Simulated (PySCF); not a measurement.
Telling isomers of C7H11NSi apart by NMR

Theory: GFN2-xTB structure, shielding tensors at PBE0/pcSseg-1 (GIAO), in PySCF 2.14 (isolated molecule, one computed conformer, no relativistic terms, averaged over atoms made equivalent by symmetry, fast rotation or ring inversion).

Scale: ¹H (σref 31.72) and ¹³C (σref 186.93) vs TMS (reference shieldings calculated alike). Where no couplings were computed, multiplicities follow the n + 1 count of equivalent neighbours, and m marks all less simple cases (inequivalent or close neighbours, rings, F or P nearby). Shifts are as computed. Against solution values, carbons near 30 ppm lie about +3 ppm off and those near 130 ppm about +5 ppm. Of 1211 compounds with measured shifts, 218 miss one by over three times the rms of a fit or turn the order of signals round; such compounds aren't used in these exercises.

(1) Tabulate the signals of `C#C[C@]1(N2CC2)CC[SiH2]1`, `C#C[Si@]1(C)C[C@@H](N=C)C1` and their relative energies.

(2) What is the quickest way to tell C#C[C@]1(N2CC2)CC[SiH2]1 from C#C[Si@]1(C)C[C@@H](N=C)C1?

Results:

(1) 
| SMILES | carbon types | δC | δH | E rel. (kcal/mol) |
| --- | --- | --- | --- | --- |
| C#C[C@]1(N2CC2)CC[SiH2]1 | 2×C 1×CH 4×CH2 | 86.0, 82.4, 53.5, 37.7, 24.0, 5.7 | 4.91 (m, 1H), 4.73 (m, 1H), 2.50 (m, 1H), 2.50 (m, 1H), 1.94 (m, 1H), 1.92 (s, 1H), 1.60 (m, 2H), 1.60 (m, 2H), 1.39 (m, 1H) | 36.1 |
| C#C[Si@]1(C)C[C@@H](N=C)C1 | 1×C 2×CH 3×CH2 1×CH3 | 149.8, 103.8, 92.6, 64.5, 29.7, 1.2 | 7.52 (d, 1H), 6.95 (d, 1H), 3.66 (m, 1H), 2.05 (s, 1H), 1.84 (m, 2H), 1.78 (m, 2H), 0.49 (s, 3H) | 0.0 |

Energies are electronic energies at PBE0/pcSseg-1 on these geometries, without zero-point or thermal terms, each for the one conformer computed, which needn't be the lowest.

(2) Both give the same number of carbon signals, but DEPT or the intensities differ. The first has a propargylic fully substituted sp3 carbon bonded to N and Si (C) at 53.5 ppm, the second a C=N carbon (CH2) at 149.8 ppm. Their most deshielded carbons lie at 86.0 and 149.8 ppm. In the proton spectra the most deshielded non-exchanging signals are 4.91 (m, 1H) and 7.52 (d, 1H).

Cost: of two timed runs behind this (PBE0/pcSseg-1 NMR shielding; inputs of 20 atoms), the shorter needed 94 s of wall time and the longer 2 min, on one thread of Arm Neoverse N1 or Intel Xeon at 2.5 GHz. The hosts were shared with other jobs.
